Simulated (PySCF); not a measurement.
Compound: Ag(CO)(SMe), C2H3AgOS (singlet state).
SMILES: `C[S][Ag]<-[C-]#[O+]`

The closed-shell ground state was solved at several levels (PySCF, density fitting, gas phase). Isolated species at its PBE0-D3(BJ)/def2-SVP geometry, gas phase. Atoms past krypton carry effective core potentials; spin–orbit coupling is left out.

```tsv
level	basis functions	total energy (Eh)	HOMO (eV)	LUMO (eV)	gap (eV)	dipole (D)
PBE0/pcSseg-1 (def2-TZVP on Ag)	130	-698.0953	-5.80	-2.47	3.33	4.41
CAM-B3LYP/def2-SVPD	148	-698.0885	-7.01	-1.50	5.51	4.87
```

**Question.** Estimate the row for B3LYP/pcSseg-1 (def2-TZVP on Ag), a basis of 130 functions; the other rows only guide the guess.

**Answer.** Total energy -698.4946 Eh, HOMO -5.63 eV, LUMO -2.69 eV, gap 2.94 eV, dipole 4.08 D.

**Question.** Over all these levels, which gives the widest orbital gap and which the narrowest?

**Answer.** CAM-B3LYP/def2-SVPD (range-separated hybrid) has the widest, 5.51 eV, and B3LYP/pcSseg-1 (def2-TZVP on Ag) (global hybrid, 20 % exact exchange) the narrowest, 2.94 eV. Functional and basis both differ between the two, so the spread mixes both effects.

**Question.** How far do the dipole and the HOMO energy spread over the levels?

**Answer.** The dipole runs from 4.08 to 4.87 D (mean 4.45 D) and the HOMO from -7.01 to -5.63 eV.

Wall-clock times with 8 atoms in the input: B3LYP/pcSseg-1 Ag:def2-TZVP NMR shielding, 19 s; PBE0/pcSseg-1 Ag:def2-TZVP NMR shielding, 19 s; TDDFT CAM-B3LYP/def2-SVPD, 1.8 min. They ran on one thread (processor not recorded). Each time covers all that its run computed.
